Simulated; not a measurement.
The radon ion Rn3+, configuration [Xe] 4f14 5d8 6s2 6p3 6d2 (not the ground configuration). All-electron calculation, scalar-relativistic Kohn-Sham, exchange-only LDA, spin-polarised, spherical densities, point nucleus; open shells are filled with parallel spins first (spin-orbit coupling, left out, can overturn this in heavy ions). Program: a radial shooting solver on a logarithmic mesh with Libxc functionals.

Normalised radial functions P(r) = r R(r), r in bohr:

r	5p down	5d up	6s down
0.0007934	0.0026	0.0000	0.0453
0.001075	0.0043	0.0000	0.0557
0.001457	0.0071	0.0000	0.0677
0.001991	0.0117	0.0001	0.0815
0.002698	0.0190	0.0002	0.0954
0.003657	0.0308	0.0005	0.1081
0.004956	0.0494	0.0012	0.1169
0.006716	0.0779	0.0026	0.1172
0.009103	0.1199	0.0058	0.1030
0.01244	0.1796	0.0128	0.0667
0.01685	0.2517	0.0269	0.0061
0.02284	0.3239	0.0545	-0.0739
0.03096	0.3634	0.1044	-0.1504
0.04195	0.3166	0.1851	-0.1793
0.05686	0.1308	0.2938	-0.1109
0.07768	-0.1914	0.3981	0.0649
0.1053	-0.4698	0.4072	0.2323
0.1427	-0.4278	0.2193	0.2061
0.1934	0.0668	-0.1736	-0.0794
0.2621	0.6430	-0.5492	-0.3470
0.3552	0.6035	-0.5349	-0.1899
0.4813	-0.2242	0.0119	0.3141
0.6576	-1.1185	0.7662	0.5111
0.8912	-1.2392	1.1307	0.0001
1.208	-0.7383	0.9396	-0.7179
1.637	-0.2481	0.4969	-0.9317
2.218	-0.0436	0.1634	-0.6047
3.007	-0.0035	0.0301	-0.2184
4.107	-0.0001	0.0024	-0.0393
5.567	0.0000	0.0001	-0.0033
7.544	0.0000	0.0000	-0.0001

5p down: eigenvalue -173.41 eV, 3 radial nodes at r = 0.0652, 0.187, 0.450 bohr, <r> = 0.859 bohr, 90 % of the charge inside 1.23 bohr. 5d up: eigenvalue -92.359 eV, 2 radial nodes at r = 0.171, 0.479 bohr, <r> = 1.04 bohr, 90 % of the charge inside 1.52 bohr. 6s down: eigenvalue -55.772 eV, 5 radial nodes at r = 0.0173, 0.0702, 0.180, 0.401, 0.891 bohr, <r> = 1.67 bohr, 90 % of the charge inside 2.36 bohr.

Cost: the run behind this took 0.25 s of wall time on one thread (processor not recorded).
